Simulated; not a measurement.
Isoelectronic series with 38 electrons, all held in the configuration [Kr] 5s2, which need not be the ground one along the series. All-electron calculation, Dirac Kohn-Sham, PBE, spin-unpolarised, spherical densities, point nucleus. Program: a radial shooting solver on a logarithmic mesh with Libxc functionals. Total energies (hartree) and mean radii <r> (bohr):

ion    E (hartree)   5s1/2   4p3/2   4p1/2   4s1/2
Sr     -3179.79759   4.333   1.579   1.545   1.357
Pd8+   -5026.38491   1.805  0.9513  0.9301  0.8894
Xe16+  -7345.23770   1.237  0.6980  0.6787  0.6661
Sm24+  -10158.8476  0.9490  0.5541  0.5346  0.5318
Yb32+  -13498.5534  0.7695  0.4598  0.4393  0.4408
Pt40+  -17406.7118  0.6450  0.3927  0.3707  0.3743
Rn48+  -21941.2550  0.5525  0.3422  0.3185  0.3231
Pu56+  -27183.8239  0.4802  0.3029  0.2769  0.2820
No64+  -33255.1389  0.4216  0.2712  0.2426  0.2479
Ds72+  -40347.3484  0.3723  0.2451  0.2132  0.2185
Og80+  -48804.3192  0.3293  0.2232  0.1871  0.1924

Time and hardware: 11 timed runs behind this took 0.08 to 0.1 s of wall time each (median 0.09 s), on one thread (processor not recorded).
